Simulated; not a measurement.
CAuClO, charge +1, doublet, at a GFN2-xTB geometry (such geometries of metal compounds can be far from the true shape) (the multiplicity is a formal guess) (core potentials on Au).

The program was given this input:
Input:
```yaml
crystal:
  periodic: [false, false, false]
  atoms:
    - {symbol: Au, position_ang: [0.00239240, -0.01334767, 0.01704058]}
    - {symbol: Cl, position_ang: [-0.20516636, 1.64805585, -1.49815509]}
    - {symbol: O, position_ang: [0.27817419, -2.28166469, 2.03471600]}
    - {symbol: C, position_ang: [0.17890579, -1.45152763, 1.30745039]}
basis:
  gaussian:
    orbitals: def2-SV_P_.json
hamiltonian:
  xc: pbe0
total_charge: 1
magnetization: {spin_polarized: true, initial_magnetization: 1}
```
The basis file holds def2-SV(P) in the JSON format of the Basis Set Exchange.

Task: What is the computed total energy (PBE0/def2-SV(P))?

Result: -708.4270 Eh

Task: What number of basis functions does PBE0/def2-SV(P) give?

Result: 71

Task: Give the <S^2> at the level PBE0/def2-SV(P).

Result: 0.753
